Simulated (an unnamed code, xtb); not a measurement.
Stretching the Cd1–H2 bond in BrCdH (SMILES [Br][CdH]) (multiplicity 1 held, fragments rigid). Energies count from the point at 1.659 Å.
Geometry at that point (charge 0, multiplicity 1):
```xyz
3

Cd     0.0000     0.0000    -0.9978
H      0.0000     0.0000    -2.6564
Br     0.0000     0.0000     1.4443
```

```csv
level,energy at R = 5.308 Å (eV),cost
GFN2-xTB,3.815,-
R-HF/def2-SVP,6.110,-
U-HF/def2-SVP,2.167,-
U-SCS-MP2/def2-SVP,2.933,-
R-CCSD/def2-SVP,3.380,-
U-CCSD/def2-SVP,2.953,-
R-CCSD(T)/def2-SVP,2.564,-
U-CCSD(T)/def2-SVP,2.974,-
R-CCSDT/def2-SVP,2.993,-
R-CCSDT(Q)/def2-SVP,2.942,-
"CASSCF(2,2)/def2-SVP",2.630,-
"SC-NEVPT2 on CASSCF(2,2)/def2-SVP",2.867,×1
"FIC-NEVPT4(SD) on CASSCF(2,2)/def2-SVP",2.966,×1
"FIC-MRCISD+Q on CASSCF(2,2)/def2-SVP",2.989,×1
```

The rows run from 2.167 (U-HF/def2-SVP) to 6.110 eV (R-HF/def2-SVP). In def2-SVP the value moves R-HF 6.110, R-CCSD 3.380, R-CCSD(T) 2.564, a shift of -3.547 from R-HF to R-CCSD(T). At this length R-CCSD ends too high and R-CCSD(T) falls too low, which is a failure of these methods on a closed-shell reference and not the bond's true energy: R-CCSDT(Q), U-CCSD(T) and FIC-MRCISD+Q give 2.942 to 2.989 eV.

Restricted levels (R-, RO-) in cc, def2 and unpolarised 6-31G sets keep to the state of the molecule at rest. Unrestricted levels (U-) break spin symmetry where that is lower. Active spaces are followed from a long bond inwards. Levels need not reach the same state.

Cores are frozen in the correlated methods. Filled d and f shells under p-block atoms count as core.

Doubts at one or more of the structures used: a restricted determinant that unrestricted orbitals would lower (R-HF/def2-SVP, R-CCSD/def2-SVP, R-CCSD(T)/def2-SVP, R-CCSDT/def2-SVP, R-CCSDT(Q)/def2-SVP); a spin-contaminated determinant (U-HF/def2-SVP, U-SCS-MP2/def2-SVP, U-CCSD/def2-SVP, U-CCSD(T)/def2-SVP); other coupled-cluster roots lie near (R-CCSD/def2-SVP, R-CCSD(T)/def2-SVP, R-CCSDT/def2-SVP, R-CCSDT(Q)/def2-SVP); T1 above 0.05 (R-CCSD/def2-SVP, R-CCSD(T)/def2-SVP, R-CCSDT/def2-SVP, R-CCSDT(Q)/def2-SVP).

Programs: the unnamed code with Gaussian orbitals; xtb for the GFN methods.  In def2 rows elements past Kr take small-core potentials, without spin–orbit coupling. The GFN methods have no spin term and hold the electronic entropy of 300 K.

Costs are rough ratios of core time to FIC-MRCISD+Q on CASSCF(2,2)/def2-SVP (about 4 s over the structures, on one shared machine); a dash marks a level with no comparable run of its own.
